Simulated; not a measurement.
All-electron atom: a nucleus of charge 83.75 with 83 electrons in [Hg] 6p3.

Method: Dirac Kohn-Sham, PBE, spin-unpolarised, spherical densities, finite nucleus; open shells are shared between the two j in proportion to 2j + 1; Fermi nuclear charge, rms radius 5.5211 fm; computed with a radial shooting solver on a logarithmic mesh with Libxc functionals.

Energy parts (hartree):
total: -22072.5782
kinetic: 25869.7917
electron-nucleus: -55987.5548
Hartree: 8449.8717
exchange-correlation: -404.6868

Orbitals (lengths in bohr, moments of r in powers of bohr):
orbital,occ.,eigenvalue (hartree),<r^2>,<r^4>,small-component weight
1s1/2,2,-3395.311,0.0003384,3.186e-07,1.03e-01
2s1/2,2,-611.7785,0.005062,0.00004523,2.37e-02
2p1/2,2,-588.2965,0.003548,0.00002650,2.39e-02
2p3/2,4,-499.3153,0.004726,0.00004384,2.09e-02
3s1/2,2,-148.4311,0.03277,0.001627,8.02e-03
3p1/2,2,-137.7419,0.02970,0.001403,7.98e-03
3p3/2,4,-117.7679,0.03599,0.002029,7.10e-03
3d3/2,4,-100.1868,0.02737,0.001321,6.99e-03
3d5/2,6,-95.96406,0.02907,0.001474,6.76e-03
4s1/2,2,-34.57684,0.1561,0.03511,2.79e-03
4p1/2,2,-29.89948,0.1578,0.03676,2.69e-03
4p3/2,4,-24.95259,0.1883,0.05216,2.36e-03
4d3/2,4,-17.32832,0.1940,0.05907,2.15e-03
4d5/2,6,-16.40501,0.2044,0.06545,2.07e-03
4f5/2,6,-6.49542,0.2193,0.09202,1.71e-03
5s1/2,2,-6.38573,0.7451,0.7940,7.77e-04
4f7/2,8,-6.28032,0.2254,0.09723,1.68e-03
5p1/2,2,-4.74393,0.8444,1.046,6.89e-04
5p3/2,4,-3.77077,1.025,1.550,5.81e-04
5d3/2,4,-1.45926,1.564,4.038,3.92e-04
5d5/2,6,-1.33680,1.677,4.672,3.68e-04
6s1/2,2,-0.81052,4.763,34.31,1.32e-04
6p1/2,1,-0.46236,7.009,78.50,8.82e-05
6p3/2,2,-0.36759,9.019,130.5,6.76e-05

The highest occupied level is 6p3/2 at -10.003 eV. Summed over all electrons, <r^2> = 65.26 bohr^2, which gives a Langevin (diamagnetic) susceptibility term of -51.7 x 10^-6 cm^3/mol. The density falls to 0.001 e/bohr^3 at r = 4.45 bohr.

Timing: the run behind this needed 0.16 s of wall time on one thread (processor not recorded).
